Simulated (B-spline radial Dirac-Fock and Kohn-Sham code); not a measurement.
Magnetic form factor of the 4d shell of U⁵⁴⁺

System: the U⁵⁴⁺ ion, [Kr] 4d2.

Level of theory: configuration-average Dirac-Fock orbitals; a radial atomic solver. ⟨j_K⟩ is the integral of the 4d radial density with the spherical Bessel function j_K(4πsr), s = sin θ/λ.

```
s (Å⁻¹)    ⟨j0⟩    ⟨j2⟩    ⟨j4⟩
      0  1.0000  0.0000  0.0000
   0.06  0.9972  0.0011  0.0000
   0.08  0.9950  0.0020  0.0000
    0.1  0.9922  0.0031  0.0000
   0.13  0.9868  0.0053  0.0000
   0.16  0.9801  0.0079  0.0000
    0.2  0.9691  0.0123  0.0001
   0.25  0.9521  0.0190  0.0001
   0.31  0.9271  0.0287  0.0003
    0.4  0.8813  0.0464  0.0008
    0.5  0.8200  0.0693  0.0019
   0.63  0.7279  0.1025  0.0046
   0.79  0.6028  0.1443  0.0103
   0.99  0.4433  0.1905  0.0221
   1.25  0.2574  0.2286  0.0448
   1.57  0.0942  0.2317  0.0789
```

Radial moments of the shell: ⟨r²⟩ = 0.1063, ⟨r⁴⟩ = 0.01643, ⟨r⁶⟩ = 0.003308 in powers of bohr.

Values without a named source are computed, but for edge energies of neutral atoms, which are taken from tables.
